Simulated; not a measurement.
The nuclear charge of neutral lawrencium is varied continuously with 103 electrons held in [Rn] 5f14 7s2 7p1. Method: Dirac Kohn-Sham, LDA (Slater exchange, Perdew-Wang correlation), spin-unpolarised, spherical densities, finite nucleus; open shells fill j = l - 1/2 first; Fermi nuclear charge, rms radius 5.95 fm (estimated from 0.836 A^(1/3) + 0.57 fm); computed with a radial shooting solver on a logarithmic mesh with Libxc functionals. By the Hellmann-Feynman theorem dE/dZ = E(electron-nucleus)/Z, the electronic potential at the nucleus (averaged over a nucleus of fixed radius).

Z      E (hartree)  E(electron-nucleus)/Z (hartree)   HOMO  e(HOMO) (eV)  <r> HOMO (bohr)
102.8  -37513.4742                         -972.536  7p1/2        -1.470            4.755
103    -37708.3594                         -976.318  7p1/2        -2.505            4.436
103.2  -37904.0023                         -980.113  7p1/2        -3.635            4.192
103.4  -38100.4054                         -983.921  7p1/2        -4.849            3.993
103.6  -38297.5716                         -987.744  7p1/2        -6.139            3.827
103.8  -38495.5038                         -991.581  7p1/2        -7.498            3.684
104    -38694.2050                         -995.433  7p1/2        -8.923            3.558

The central difference of E at Z = 103 is -976.320 hartree, to compare with the third column; the second derivative is -18.9 hartree.

Cost: 7 timed runs behind this took 0.19 to 0.21 s of wall time each (median 0.19 s), on one thread (processor not recorded).
